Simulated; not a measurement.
Results of a calculation; reference values are marked as such.
Task: Species: Pa XLIX. Configuration: [Kr] 4d7. Code: a radial shooting solver on a logarithmic mesh with Libxc functionals. Model: Dirac Kohn-Sham, exchange-only PBE, spin-unpolarised, spherical densities, finite nucleus; open shells fill j = l - 1/2 first; Fermi nuclear charge, rms radius 5.6995 fm. Some entries of the table are withheld. Estimate them.

| orbital | occ. | eigenvalue (Ry) | <r> (bohr) | <r^2> (bohr^2) |
|---|---|---|---|---|
| 1s1/2 | 2 | -8449.063 | 0.01388 | 0.0002703 |
| 2s1/2 | 2 | -1710.631 | 0.05749 | 0.003986 |
| 2p1/2 | 2 | -1656.568 | 0.04660 | 0.002750 |
| 2p3/2 | 4 | -1390.072 | 0.05668 | 0.003915 |
| 3s1/2 | 2 | -554.3852 | 0.1484 | 0.02535 |
| 3p1/2 | 2 | -529.9910 | 0.1394 | 0.02275 |
| 3p3/2 | 4 | -467.5037 | 0.1568 | 0.02855 |
| 3d3/2 | 4 | (1) | 0.1352 | 0.02139 |
| 3d5/2 | 6 | (2) | 0.1404 | 0.02292 |
| 4s1/2 | 2 | (3) | (4) | 0.1038 |
| 4p1/2 | 2 | -236.2465 | 0.2989 | 0.1016 |
| 4p3/2 | 4 | -216.4725 | 0.3258 | 0.1203 |
| 4d3/2 | 4 | -199.4355 | 0.3136 | 0.1128 |
| 4d5/2 | 3 | -195.4195 | 0.3210 | 0.1179 |

Result: 
(1) 3d3/2 eigenvalue (Ry): -428.8775
(2) 3d5/2 eigenvalue (Ry): -416.0678
(3) 4s1/2 eigenvalue (Ry): -247.1652
(4) 4s1/2 <r> (bohr): 0.3034

Run time: the run behind this took 0.1 s of wall time on one thread (processor not recorded).
